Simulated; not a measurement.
A set of 12 reactions (group exchange), with CCSD(T)/CBS values in kJ/mol:

```
                                                             reaction      ΔE
                                `CCCCCO` + `CCCC` → `CCCCCCCCO` + CH₄    -7.2
   `[AlH2][BH]CCl` + `C1=C[SiH2]1` → `ClCC1=C[SiH2]1` + `[BH2][AlH2]`    34.5
           `B[SiH2]CBr` + `[CH3][SbH2]` → `B[SiH2][SbH][CH3]` + `CBr`   -91.3
          `[AlH2][CH2]C[TeH]` + `NBO` → `NB(O)[TeH]` + `C[CH2][AlH2]`   -58.2
    `CO[SiH](N)[SiH3]` + `FCC(F)Br` → `FCC([SiH3])Br` + `CO[SiH](N)F`  -254.7
                        `B[SiH](O)C=O` + `CF` → `O=C[SiH](O)CF` + BH₃    -0.9
`N[SiH]([AlH2])[SiH3]` + `CC1CO1` → `[SiH3]C1CO1` + `C[SiH](N)[AlH2]`   -11.1
              `C=C([SiH3])[SeH]` + GeH₄ → `C=[C]([GeH3])[SeH]` + SiH₄    10.8
                      `CN[SiH](C)S` + `NCCN` → `C[SiH](N)S` + `CNCCN`   -16.6
 `[SiH2]1[SiH2][SiH2]1` + `CC(O)CF` → `O[SiH]1[SiH2][SiH2]1` + `CCCF`  -134.7
           `C[O][AlH2]` + `COB[SiH3]` → `CO[B]([AlH2])[SiH3]` + CH₃OH   178.3
`[AlH2][BH]CCl` + `[GaH2][SeH]` → `Cl[CH2][GaH][SeH]` + `[BH2][AlH2]`    21.4
```

Isolated molecules relaxed with PBE0-D4/def2-TZVP; ΔE leaves out vibrations. CBS: MP2 limit from def2 TZ/QZ plus the TZ coupled-cluster correction, frozen cores. This one scheme is used for every species. Functionals use def2-TZVPP. B3LYP here is the variant with VWN-RPA as its local correlation; programs differ in this. def2 core potentials past Kr. For Br, Ga, Ge, Sb, Se, Te outer-core shells are correlated without core-valence functions, which leaves a few kJ/mol of doubt a bond. Scalar relativity is left out up to krypton. One conformer a species, not always the lowest. Close contacts that the SMILES don't draw, and that count in the energies: Cl···B 2.18 Å in `[AlH2][BH]CCl`; H···B 1.38 Å in `B[SiH2][SbH][CH3]`.

Task: Give the mean, mean absolute and largest difference (level minus CCSD(T)/CBS, kJ/mol) for: r2SCAN-D4, PBE0-D4, B3LYP-D4, ωB97M-V, r2SCAN, PBE0, B3LYP, HF/def2-TZVPP, MP2/def2-TZVPP, CCSD/def2-TZVPP, CCSD(T)/def2-TZVPP, HF/def2-QZVPP, SCS-MP2/def2-QZVPP, HF/CBS(def2). (An estimate is asked.)

Result: Computed: 
| level | mean | mean absolute | largest |
| --- | --- | --- | --- |
| r2SCAN-D4 | 3.0 | 6.9 | 19.5 |
| PBE0-D4 | 3.3 | 9.7 | 28.9 |
| B3LYP-D4 | 3.0 | 4.0 | 18.6 |
| ωB97M-V | 1.9 | 4.3 | 8.6 |
| r2SCAN | 3.4 | 7.0 | 19.1 |
| PBE0 | 4.3 | 9.8 | 28.5 |
| B3LYP | 4.6 | 5.8 | 18.5 |
| HF/def2-TZVPP | 4.5 | 15.3 | 85.5 |
| MP2/def2-TZVPP | -2.2 | 4.9 | 11.3 |
| CCSD/def2-TZVPP | 1.8 | 3.9 | 22.9 |
| CCSD(T)/def2-TZVPP | 1.5 | 2.2 | 9.3 |
| HF/def2-QZVPP | 4.5 | 15.8 | 85.5 |
| SCS-MP2/def2-QZVPP | -1.0 | 5.4 | 12.7 |
| HF/CBS(def2) | 4.5 | 15.8 | 85.5 |

The largest T1 diagnostic in the set is 0.016, for `B[SiH](O)C=O` (customary mark 0.02).

CCSD(T)/CBS is a level of theory with its own doubt, and the functionals carry their triple-zeta basis error, so these figures describe this set and don't rank the functionals.

Wall-clock times of runs on species here (4 to 27 atoms): PBE0-D4/def2-TZVPP single point (46 runs), 0.25 to 12 s each on 2 to 5 threads, plus one NVIDIA H100 GPU for 3 of the runs; r2SCAN-D4/def2-TZVPP single point (46 runs), 0.6 to 12 s each on 2 to 5 threads, plus one NVIDIA H100 GPU for 3 of the runs; wB97M-V/def2-TZVPP single point (46 runs), 0.9 to 31 s each on 2 to 5 threads, plus one NVIDIA H100 GPU for 3 of the runs; CCSD(T)/def2-QZVPP single point (8 runs), 4.6 s to 3.7 min each on 2 threads, plus one NVIDIA H100 GPU for one of the runs; PBE0-D4/def2-TZVP relaxation (46 runs), 0.85 s to 3.3 min each on 2 to 5 threads, plus one NVIDIA H100 GPU for 4 of the runs; PBE0-D4/def2-TZVP vibrational analysis (31 runs), 1.7 s to 5.9 min each on 2 to 4 threads. They ran on various AMD EPYC, Arm Neoverse and Intel Xeon processors (where recorded). Some hosts and some GPUs were shared with other jobs. The program was a development build.
